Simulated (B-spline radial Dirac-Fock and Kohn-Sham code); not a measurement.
The M5 (3d5/2) hole of curium ions: width and yield against charge

Model: one-electron (LDA, Dirac) transition rates at Dirac-Fock energies. Program: an atomic code on a B-spline grid. Tabulated ground configurations, configuration averages; single configurations, so decays that open only by mixing (as 1s 2s² with 1s 2p² in Be-like ions) are missing and such tiny yields are far too low.

```
 ion               configuration  radiative (eV)  non-radiative (eV)   yield
  Cm            [Rn] 5f7 6d1 7s2           0.222                3.95  0.0532
 Cm⁺                [Rn] 5f7 7s2           0.222                3.95  0.0532
Cm²⁺                    [Rn] 5f8           0.223                3.95  0.0533
Cm³⁺                    [Rn] 5f7           0.222                3.95  0.0532
Cm⁴⁺                    [Rn] 5f6           0.221                3.94  0.0531
Cm⁵⁺                    [Rn] 5f5           0.220                3.93  0.0530
Cm⁶⁺                    [Rn] 5f4           0.219                3.92  0.0529
Cm⁷⁺  [Xe] 4f14 5d10 5f5 6s2 6p4           0.221                3.94  0.0530
```

Values without a named source are computed, but for edge energies of neutral atoms, which are taken from tables.
